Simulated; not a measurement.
Reactions of `F[B](F)[SnH3]`.

Isolated molecules relaxed with PBE0-D4/def2-TZVP; ΔE leaves out vibrations. CCSD(T)/CBS is the MP2 limit (def2-TZVPP, def2-QZVPP) plus CCSD(T) − MP2 in def2-TZVPP, frozen cores. This one scheme is used for every species. DFT in def2-TZVPP. Elements past krypton have def2 core potentials. For Br, I, Sn outer-core shells are correlated without core-valence functions, which leaves a few kJ/mol of doubt a bond. Scalar relativity is left out up to krypton. One conformer a species, not always the lowest.

```json
{"reaction": "`F[B](F)[SnH3]` + `N=C(O)CS` → `FB(F)S` + `N=C(O)[CH2][SnH3]`", "MP2/CBS(def2) (kcal/mol)": "-28.5", "PBE-D4 (kcal/mol)": "-25.4", "B2PLYP (kcal/mol)": "-26.8"}
{"reaction": "`F[B](F)[SnH3]` + `C=C(C)C` → `C[B](F)[SnH3]` + `C=C(C)F`", "MP2/CBS(def2) (kcal/mol)": "44.2", "PBE-D4 (kcal/mol)": "38.5", "B2PLYP (kcal/mol)": "42.0"}
{"reaction": "`F[B](F)[SnH3]` + HCl → `[Cl][SnH3]` + `FBF`", "MP2/CBS(def2) (kcal/mol)": "-26.9", "PBE-D4 (kcal/mol)": "-22.7", "B2PLYP (kcal/mol)": "-26.1"}
{"reaction": "`F[B](F)[SnH3]` + `C[SiH3]` → `FB(F)C[SiH3]` + `[SnH4]`", "MP2/CBS(def2) (kcal/mol)": "-7.1", "PBE-D4 (kcal/mol)": "-6.5", "B2PLYP (kcal/mol)": "-7.5"}
{"reaction": "`F[B](F)[SnH3]` + `N#C[Si](Cl)(Cl)Cl` → `Cl[Si](Cl)(Cl)[SnH3]` + `N#CB(F)F`", "MP2/CBS(def2) (kcal/mol)": "-10.6", "PBE-D4 (kcal/mol)": "-11.9", "B2PLYP (kcal/mol)": "-10.2"}
{"reaction": "`F[B](F)[SnH3]` + `C=C(F)[NH][AlH2]` → `F[B](F)[AlH2]` + `C=C(F)[NH][SnH3]`", "MP2/CBS(def2) (kcal/mol)": "28.7", "PBE-D4 (kcal/mol)": "28.1", "B2PLYP (kcal/mol)": "28.9"}
{"reaction": "`F[B](F)[SnH3]` + `BrI` → `[SnH3][I]` + `FB(F)Br`", "MP2/CBS(def2) (kcal/mol)": "-58.8", "PBE-D4 (kcal/mol)": "-50.7", "B2PLYP (kcal/mol)": "-54.3"}
{"reaction": "`F[B](F)[SnH3]` + `C=C=C(F)N[SiH3]` → `FB(F)N[SiH3]` + `C=C=[C](F)[SnH3]`", "MP2/CBS(def2) (kcal/mol)": "-36.6", "PBE-D4 (kcal/mol)": "-31.1", "B2PLYP (kcal/mol)": "-35.5"}
{"reaction": "`F[B](F)[SnH3]` + CH₃SH → `CSB(F)F` + `[SnH4]`", "MP2/CBS(def2) (kcal/mol)": "-18.3", "PBE-D4 (kcal/mol)": "-18.6", "B2PLYP (kcal/mol)": "-18.6"}
{"reaction": "`F[B](F)[SnH3]` + `CCBO[SiH3]` → `CC[BH][SnH3]` + `FB(F)O[SiH3]`", "MP2/CBS(def2) (kcal/mol)": "0.6", "PBE-D4 (kcal/mol)": "2.9", "B2PLYP (kcal/mol)": "2.1"}
```

(1) Give the CCSD(T)/CBS values in the same order. (Best estimate.)

Largest T1 diagnostic: 0.014, for `N#CB(F)F`.

## Answers

(1) Computed: -26.9, 42.5, -25.4, -7.0, -10.6, 27.8, -54.6, -35.9, -17.6, 0.9 kcal/mol.

Wall-clock times of runs on species here (2 to 14 atoms): PBE-D4/def2-TZVPP single point (30 runs), 0.25 to 8.6 s each on 2 to 4 threads; CCSD(T)/def2-QZVPP single point (7 runs), 0.95 to 46 s each on 2 to 4 threads, plus one NVIDIA H100 GPU for 3 of the runs; PBE0-D4/def2-TZVP relaxation (30 runs), 0.65 to 98 s each on 2 to 4 threads, plus one NVIDIA H100 GPU for one of the runs; CCSD(T)/def2-TZVPP single point (30 runs), 0.25 s to 6 min each on 2 to 4 threads, plus one NVIDIA H100 GPU for 2 of the runs. They ran on various AMD EPYC, Arm Neoverse and Intel Xeon processors (where recorded). Some hosts and some GPUs were shared, so the times are rough. The program was a development build.
